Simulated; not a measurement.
CH7BSSi can be A, `[SiH3]CBS`, or B, `CSB[SiH3]`.

Isolated molecules relaxed with PBE0-D4/def2-TZVP; ΔE leaves out vibrations. CBS: MP2 limit from def2 TZ/QZ plus the TZ coupled-cluster correction, frozen cores. DFT in def2-TZVPP. B3LYP here is the variant with VWN-RPA as its local correlation; programs differ in this. Each species was taken in one conformer, which may not be the lowest.

A:

```xyz
11

Si    0.358    0.443    1.382
C     0.445    0.475   -0.503
B    -0.866   -0.107   -1.081
S    -1.133   -1.822   -1.484
H     0.349   -0.963    1.865
H     1.541    1.139    1.956
H    -0.873    1.122    1.864
H     1.344   -0.085   -0.780
H     0.581    1.526   -0.780
H    -1.838    0.573   -1.240
H     0.091   -2.301   -1.199
```

B:

```xyz
11

C    -1.696    0.620    1.599
S    -0.470   -0.548    0.961
B     0.253    0.193   -0.444
Si    1.676   -0.831   -1.424
H    -1.433    0.885    2.623
H    -2.676    0.142    1.596
H    -1.715    1.513    0.977
H    -0.109    1.280   -0.789
H     2.944   -0.046   -1.448
H     1.962   -2.157   -0.812
H     1.263   -1.050   -2.840
```

(1) Which is lower in electronic energy at CCSD(T)/CBS, and by how much? (Estimate.)

(2) Give E(B) − E(A) in kcal/mol with MP2/def2-TZVPP, B3LYP-D4, CCSD/def2-TZVPP, CCSD(T)/def2-SVP, B3LYP, LDA (SPW92), ωB97M-V. (Estimate.)

(3) Does the order hold for the free energy at 298.15 K (harmonic terms from PBE0-D4)? (Best estimate.)

Largest T1 diagnostic: 0.015.

Results:

(1) Computed: A, by 16.7 kcal/mol.

(2) The program gave: MP2/def2-TZVPP 18.5, B3LYP-D4 16.1, CCSD/def2-TZVPP 17.5, CCSD(T)/def2-SVP 17.6, B3LYP 15.5, LDA (SPW92) 15.5, ωB97M-V 17.9. None reverses the order clearly.

(3) Computed: Yes: G(B) − G(A) = +17.0 kcal/mol, for one conformer each. Modes under 60 cm⁻¹, often nearly free rotors, make the harmonic entropy too high.

Leaving LDA and LC-ωPBE aside and taking each functional with its dispersion term where it has one, the values, not all of them listed here, spread over 3.7 kcal/mol, from revPBE-D4 to ωB97M-V. LDA lies +1.7 kcal/mol from PBE without D4. From PBE to PBE0 (25 % exact exchange), in def2-TZVPP and without D4, E(B) − E(A) moves by +1.5 kcal/mol.

Wall times of runs on species here (11 atoms): revPBE-D4/def2-TZVPP single point (2 runs), 2.5 to 3.4 s each; LC-wPBE/def2-TZVPP single point (2 runs), 4 to 4.3 s each; PBE0-D4/def2-TZVPP single point (2 runs), 4.5 to 4.9 s each; B97M-V/def2-TZVPP single point (2 runs), 12 to 15 s each; PBE0-D4/def2-TZVP relaxation (2 runs), 56 s to 1.9 min each; CCSD(T)/def2-TZVPP single point (2 runs), 7.6 to 8.9 min each. They ran on 2 threads of Arm Neoverse V1 or Arm Neoverse V2. The hosts were shared, and the program was a development build.
